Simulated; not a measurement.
Isolated molecules relaxed with PBE0-D4/def2-TZVP; ΔE leaves out vibrations. CBS: MP2 limit from def2 TZ/QZ plus the TZ coupled-cluster correction, frozen cores. This one scheme is used for every species, atoms too. DFT in def2-TZVPP. HSE06 is defined as in plane-wave codes. No spin–orbit coupling; open shells (•) take unrestricted orbitals. Spin–orbit coupling would lower the free atoms: a little for F. One conformer a species, not always the lowest.

Consider the hydrogen abstraction from a C–H bond: `C[SiH](O)F` + F• → `[CH2][SiH](O)F`• + H–F.

```csv
level,ΔE (kJ/mol)
HSE06,-129.2
HF/def2-QZVPP,-65.5
```

What does CCSD(T)/CBS give? (Best estimate.)

The calculation gave: -139.8 kJ/mol. The listed levels differ from it by 10.6, 74.3 kJ/mol.

Largest T1 diagnostic among the species: 0.012.

In def2-TZVPP, CCSD(T) changes the Hartree–Fock value by −63.9 kJ/mol (the triples alone add −2.9 kJ/mol) and MP2 changes it by −82.2 kJ/mol. At CCSD(T), def2-SVP lies +41.2 kJ/mol from the extrapolated value and def2-TZVPP +12.0 kJ/mol.

CCSD(T)/CBS has its own doubt, a few kJ/mol and more with outer-core shells, so smaller differences from it don't rank the levels.

Wall times of runs on species here (2 to 9 atoms): CCSD(T)/def2-QZVPP single point, 0.75 s on 2 threads; CCSD(T)/def2-TZVPP single point (3 runs), 0.25 to 54 s each on 2 to 4 threads. The processor was Intel Xeon Platinum 8581C (where recorded). Some hosts were shared with other jobs. The program was a development build.
